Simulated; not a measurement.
C₂H₈O₂Si, SMILES `COC[SiH2]O`. Total charge 0; spin multiplicity 1.

Cartesian coordinates in Å:
```
C 0.1574 1.0752 -1.4143
O -0.2537 1.2284 -0.0810
C -0.9769 0.1039 0.4044
Si 0.2124 -1.2929 0.8928
O 1.5233 -0.5600 1.5698
H 0.8198 0.2089 -1.5481
H -0.7049 0.9535 -2.0835
H 0.6992 1.9789 -1.6940
H -1.5025 0.4448 1.3017
H -1.7461 -0.2095 -0.3161
H 0.6228 -2.1152 -0.2796
H -0.4275 -2.1936 1.8861
H 1.5767 0.3775 1.3618
```

(1) What are the harmonic wavenumbers in cm⁻¹ at PBE0-D4/def2-TZVP (finite differences of forces, unscaled)? (Estimate.)

(2) Is this a minimum?

(3) Give the ideal-gas thermochemistry at 298.15 K and 1 bar (rigid rotor, harmonic oscillator; point group C1, symmetry number 1).

Answers

(1) The program gave: 39, 107, 159, 216, 310, 348, 407, 532, 659, 722, 798, 848, 915, 942, 959, 986, 1142, 1179, 1214, 1283, 1306, 1447, 1474, 1481, 1502, 2199, 2224, 2993, 3005, 3046, 3087, 3138, 3869.

(2) Yes, all 33 modes are real.

(3) Zero-point energy 266.4 kJ/mol; H(298) − E = 288.6 kJ/mol; entropy 355.7 J/(mol·K), of which translation 165.3, rotation 111.1, vibration 79.3; G(298) − E = 182.5 kJ/mol. Modes under 100 cm⁻¹ are hindered rotations or soft bends, so the harmonic entropy is rough.

Wall times of runs on this molecule (13 atoms): PBE0-D4/def2-TZVP relaxation, 35 s; PBE0-D4/def2-TZVP vibrational analysis, 2.7 min. They ran on 4 threads of Arm Neoverse V2. The hosts were shared with other jobs. The program was a development build.
